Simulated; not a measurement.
Neutral flerovium inside a hard spherical wall (all orbitals vanish at R), configuration held at [Rn] 5f14 6d10 7s2 7p2 and not refilled when levels cross. Calculated with a radial shooting solver on a logarithmic mesh with Libxc functionals: scalar-relativistic Kohn-Sham, PBEsol, spin-polarised, spherical densities, finite nucleus; open shells are filled with parallel spins first (spin-orbit coupling, left out, can overturn this in heavy ions); Fermi nuclear charge, rms radius 6.1 fm (estimated from 0.836 A^(1/3) + 0.57 fm). Eigenvalues in eV for spin up, with the zero of energy where the potential of the charges vanishes at infinity; a dash marks a level that is unbound or too diffuse for the functional's potential to be trusted. A positive occupied level is held by the wall or, in an anion where self-interaction has pushed it up, behind a barrier. The pressure on the wall is -dE/dV.

R (bohr) = free: E (hartree) -49219.9469; kinetic (hartree) 66200.193; e(6p) -77.466; e(6d) -17.156; e(7s) -15.738; e(7p) -3.665; e(7d, empty) -; e(6f, empty) -; pressure (GPa) 0
R (bohr) = 20: E (hartree) -49219.9469; kinetic (hartree) 66200.193; e(6p) -77.466; e(6d) -17.156; e(7s) -15.738; e(7p) -3.665; e(7d, empty) 0.524; e(6f, empty) 1.334; pressure (GPa) < 0.0001
R (bohr) = 10: E (hartree) -49219.9458; kinetic (hartree) 66200.202; e(6p) -77.376; e(6d) -17.068; e(7s) -15.658; e(7p) -3.593; e(7d, empty) 1.845; e(6f, empty) 4.365; pressure (GPa) 0.0262
R (bohr) = 8: E (hartree) -49219.9388; kinetic (hartree) 66200.246; e(6p) -77.069; e(6d) -16.771; e(7s) -15.394; e(7p) -3.313; e(7d, empty) 3.264; e(6f, empty) 6.528; pressure (GPa) 0.290
R (bohr) = 6: E (hartree) -49219.8867; kinetic (hartree) 66200.513; e(6p) -75.930; e(6d) -15.691; e(7s) -14.462; e(7p) -1.985; e(7d, empty) 7.436; e(6f, empty) 10.967; pressure (GPa) 4.09
R (bohr) = 5: E (hartree) -49219.7653; kinetic (hartree) 66201.117; e(6p) -74.381; e(6d) -14.265; e(7s) -13.189; e(7p) 0.256; e(7d, empty) 12.956; e(6f, empty) 15.324; pressure (GPa) 20.0
R (bohr) = 3.5: E (hartree) -49218.5407; kinetic (hartree) 66207.108; e(6p) -66.134; e(6d) -6.750; e(7s) -5.047; e(7p) 14.592; e(7d, empty) 40.258; e(6f, empty) 31.462; pressure (GPa) 429
R (bohr) = 3: E (hartree) -49216.6502; kinetic (hartree) 66215.770; e(6p) -58.212; e(6d) 0.961; e(7s) 4.849; e(7p) 30.895; e(7d, empty) 66.354; e(6f, empty) 45.032; pressure (GPa) 1550
R (bohr) = 2.5: E (hartree) -49211.2578; kinetic (hartree) 66238.823; e(6p) -43.094; e(6d) 17.425; e(7s) 28.861; e(7p) 68.240; e(7d, empty) 119.43; e(6f, empty) 71.652; pressure (GPa) 6740
R (bohr) = 1.5: E (hartree) -49116.1563; kinetic (hartree) 66588.981; e(6p) 91.803; e(6d) 191.87; e(7s) 331.18; e(7p) 461.42; e(7d, empty) 584.83; e(6f, empty) 310.45; pressure (GPa) 327000

Timing: 10 timed runs behind this took 0.43 to 0.53 s of wall time each (median 0.48 s), on one thread (processor not recorded).
